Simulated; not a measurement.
Species: the hassium ion Hs4+. Configuration: [Rn] 5f14 6d4.

Calculated with a radial shooting solver on a logarithmic mesh with Libxc functionals: scalar-relativistic Kohn-Sham, r2SCAN, spin-polarised, spherical densities, finite nucleus; open shells are filled with parallel spins first (spin-orbit coupling, left out, can overturn this in heavy ions); meta-GGA in the generalised Kohn-Sham scheme; Fermi nuclear charge, rms radius 5.97 fm (estimated from 0.836 A^(1/3) + 0.57 fm).

Energy parts (eV):
total: -1157222.90
kinetic: 1486411.98
electron-nucleus: -3039188.76
Hartree: 412829.32
exchange-correlation: -17275.43

Orbitals (lengths in bohr, moments of r in powers of bohr):
| orbital | occ. | eigenvalue (eV) | <r> |
|---|---|---|---|
| 1s up | 1 | -174344.5 | 0.01051 |
| 1s down | 1 | -174344.5 | 0.01051 |
| 2s up | 1 | -34939.12 | 0.04407 |
| 2s down | 1 | -34938.91 | 0.04407 |
| 2p up | 3 | -26926.55 | 0.04358 |
| 2p down | 3 | -26926.37 | 0.04358 |
| 3s up | 1 | -9312.976 | 0.1146 |
| 3s down | 1 | -9312.957 | 0.1146 |
| 3p up | 3 | -7157.728 | 0.1231 |
| 3p down | 3 | -7157.703 | 0.1231 |
| 3d up | 5 | -5741.192 | 0.1133 |
| 3d down | 5 | -5741.080 | 0.1133 |
| 4s up | 1 | -2639.609 | 0.2448 |
| 4s down | 1 | -2639.488 | 0.2448 |
| 4p up | 3 | -1939.615 | 0.2716 |
| 4p down | 3 | -1939.536 | 0.2716 |
| 4d up | 5 | -1397.541 | 0.2806 |
| 4d down | 5 | -1397.424 | 0.2806 |
| 4f up | 7 | -879.5921 | 0.2679 |
| 4f down | 7 | -879.4666 | 0.2679 |
| 5s up | 1 | -687.7189 | 0.4891 |
| 5s down | 1 | -687.3139 | 0.4892 |
| 5p up | 3 | -459.2938 | 0.5608 |
| 5p down | 3 | -458.9780 | 0.5610 |
| 5d up | 5 | -265.4002 | 0.6370 |
| 5d down | 5 | -265.1524 | 0.6369 |
| 5f up | 7 | -86.9381 | 0.8009 |
| 5f down | 7 | -86.3211 | 0.7939 |
| 6s up | 1 | -149.7621 | 1.030 |
| 6s down | 1 | -148.5170 | 1.021 |
| 6p up | 3 | -91.8561 | 1.283 |
| 6p down | 3 | -88.9538 | 1.262 |
| 6d up | 4 | -45.8296 | 1.742 |
| 6d down | 0 | -41.3961 | 1.735 |

The highest occupied level is 6d up at -45.830 eV. For comparison, the ionisation energy in NIST's Atomic Spectra Database is 51.2 eV (semi-empirical). In exact Kohn-Sham theory the highest level is minus the ionisation energy, but local and semilocal functionals leave it too shallow, through self-interaction and a potential that decays too fast; potentials with the right tail come closer. The spin density at the nucleus is -218.2 e/bohr^3 (1s -0.2, 2s -16.5, 3s 8.4, 4s 17.7, 5s 0.3, 6s -227.9).

The run behind this took 0.2 s (wall time) on one thread (processor not recorded).
